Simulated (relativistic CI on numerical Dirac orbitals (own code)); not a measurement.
## Line list: Forbidden lines, Ac4+

These numbers are calculated, not measured: Dirac-Coulomb-Breit CI, KLI orbitals optimised for each configuration, a model potential for QED, valence Slater integrals scaled by 0.85, P86 correlation energy added to each configuration (own radial code, finite nucleus).

Configuration list (outside the closed core [Xe] 4f14 5d10): 6s²6p⁵, 6s²6p⁴6d, 6s6p⁶, 6s²6p⁴5f, 6s²6p⁴6f, 6s²6p⁴7s, 6s6p⁵6d, 6s²6p⁴7p, 6s²6p³5f6d, 6s²6p⁴7d, 6s6p⁵6f, 6s²6p⁴8s. Double excitations out of closed p, d and f shells are left out; levels of such configurations are missing from the list, as are those of other unlisted configurations, and high levels can miss mixing partners.

```csv
λ vac (nm),Lower,Upper,Type,A (s⁻¹),gf,Branching (%)
45.936,6s²6p⁵ ²P°3/2 [1],6s²6p⁴5f ²P°1/2 [39],E2,1.67e+05,1.06e-05,2.4
46.680,6s²6p⁵ ²P°3/2 [1],6s²6p⁴5f ⁴G°7/2 [35],E2,6.00e+04,1.57e-05,4.9
57.342,6s²6p⁵ ²P°3/2 [1],6s²6p⁴5f ²F°5/2 [22],E2,3.93e+04,1.16e-05,19.9
57.399,6s²6p⁵ ²P°3/2 [1],6s²6p⁴5f ²F°7/2 [21],E2,9.32e+03,3.68e-06,4.8
59.538,6s²6p⁵ ²P°3/2 [1],6s²6p⁴5f ²F°7/2 [19],E2,5.38e+04,2.29e-05,41.5
61.366,6s²6p⁵ ²P°3/2 [1],6s²6p⁴5f ²F°5/2 [18],E2,1.67e+04,5.64e-06,28.5
61.726,6s²6p⁵ ²P°3/2 [1],6s²6p⁴5f ⁴D°3/2 [15],E2,3.26e+04,7.45e-06,52.4
63.914,6s²6p⁵ ²P°3/2 [1],6s²6p⁴5f ⁴D°1/2 [11],E2,1.89e+04,2.32e-06,87.0
66.271,6s²6p⁵ ²P°3/2 [1],6s²6p⁴5f ²D°3/2 [5],E2,1.64e+02,4.33e-08,94.8
66.925,6s²6p⁵ ²P°3/2 [1],6s²6p⁴5f ⁴F°7/2 [4],E2,4.38e+02,2.35e-07,100.0
67.366,6s²6p⁵ ²P°3/2 [1],6s²6p⁴5f ⁴F°5/2 [3],M1,6.10e-01,2.49e-10,5.1
67.366,6s²6p⁵ ²P°3/2 [1],6s²6p⁴5f ⁴F°5/2 [3],E2,3.40e+00,1.39e-09,28.3
109.11,6s²6p⁵ ²P°1/2 [2],6s²6p⁴5f ²D°3/2 [5],M1,6.23e+00,4.45e-09,3.6
112.11,6s²6p⁵ ²P°1/2 [2],6s²6p⁴5f ⁴F°5/2 [3],E2,7.99e+00,9.03e-09,66.6
162.53,6s²6p⁴5f ⁴G°11/2 [10],6s²6p⁴5f ²H°11/2 [41],M1,1.45e+03,6.88e-06,2.2
168.80,6s²6p⁵ ²P°3/2 [1],6s²6p⁵ ²P°1/2 [2],E2,3.10e+02,2.65e-07,8.0
168.80,6s²6p⁵ ²P°3/2 [1],6s²6p⁵ ²P°1/2 [2],M1,3.55e+03,3.04e-06,92.0
1310.3,6s²6p⁴5f ⁴F°7/2 [4],6s²6p⁴5f ²G°9/2 [12],M1,3.22e-02,8.29e-09,33.6
1955.7,6s²6p⁴5f ⁴F°9/2 [6],6s²6p⁴5f ²G°9/2 [12],M1,6.04e-02,3.46e-08,63.0
2098.7,6s²6p³5f6d ⁶H13/2 [114],6s²6p³5f6d ⁶H15/2 [124],M1,2.98e+00,3.15e-06,n/a
2247.4,6s²6p⁴5f ⁴F°9/2 [6],6s²6p⁴5f ⁴G°11/2 [10],M1,5.00e-01,4.55e-07,100.0
3970.7,6s²6p⁴5f ⁴F°7/2 [4],6s²6p⁴5f ⁴F°9/2 [6],M1,3.09e-01,7.30e-07,100.0
15065.8,6s²6p⁴5f ⁴G°11/2 [10],6s²6p⁴5f ²G°9/2 [12],M1,2.70e-03,9.19e-08,2.8
```

Terms are leading LS components. Brackets give the number of a level in order of energy, since labels repeat. The list gives strong lines, with weight on those to low levels, among the lowest 200 of 566 levels, so that lines to higher ones, which can be the strongest, are missing. Levels whose partners in the same complex of configurations lie outside the list can be far off, and so can their lines. Rates are taken at the computed energies, electric ones in the length gauge.

At this charge configurations can still be misplaced by up to about 7 % of their energy. Levels and lines within the n = 5 or 6 shells can be off by up to 10 % or somewhat more, and those that change n by about 2 %, since core polarisation is missing. Levels that differ in their count of f electrons can be misplaced by several ten thousand cm⁻¹, since the correlation energy of f electrons is missing or only estimated; rates across such gaps can be off by orders of magnitude.

LS names give the leading component of a level, which can be under half, so a name can repeat, a term be missing and a line seem to break the LS rules.

The run behind this took 1.8 s (wall time) on one thread of Intel Xeon Platinum 8375C (Ice Lake). The host was shared with other jobs.
